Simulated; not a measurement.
P IV, configuration [Ne] 3s2. Method: Dirac Kohn-Sham, OLYP, spin-unpolarised, spherical densities, finite nucleus; Fermi nuclear charge, rms radius 3.1889 fm; computed with a radial shooting solver on a logarithmic mesh with Libxc functionals.

Normalised radial functions P(r) = r R(r) (large component), r in bohr:

r	1s1/2	2p1/2	3s1/2
0.009589	0.9479	0.0100	0.0876
0.01363	1.2659	0.0192	0.1167
0.01939	1.6483	0.0366	0.1510
0.02779	2.0799	0.0699	0.1882
0.03951	2.4795	0.1287	0.2182
0.05618	2.7496	0.2294	0.2267
0.07989	2.7541	0.3910	0.1915
0.1136	2.3913	0.6259	0.0891
0.1615	1.7004	0.9212	-0.0863
0.2297	0.9167	1.2144	-0.2933
0.3266	0.3358	1.3826	-0.4230
0.4643	0.0718	1.3014	-0.3349
0.6603	0.0072	0.9573	0.0282
0.9464	0.0002	0.4996	0.5325
1.346	0.0000	0.1727	0.8480
1.913	0.0000	0.0334	0.7438
2.721	0.0000	0.0027	0.3677
3.869	0.0000	0.0001	0.0949
5.501	0.0000	0.0000	0.0092

1s1/2: eigenvalue -2123.8 eV, 0 radial nodes, <r> = 0.104 bohr, 90 % of the charge inside 0.185 bohr. 2p1/2: eigenvalue -164.33 eV, 0 radial nodes, <r> = 0.480 bohr, 90 % of the charge inside 0.801 bohr. 3s1/2: eigenvalue -45.383 eV, 2 radial nodes at r = 0.138, 0.646 bohr, <r> = 1.68 bohr, 90 % of the charge inside 2.49 bohr.

The calculation behind this took 0.07 s on one thread (processor not recorded).
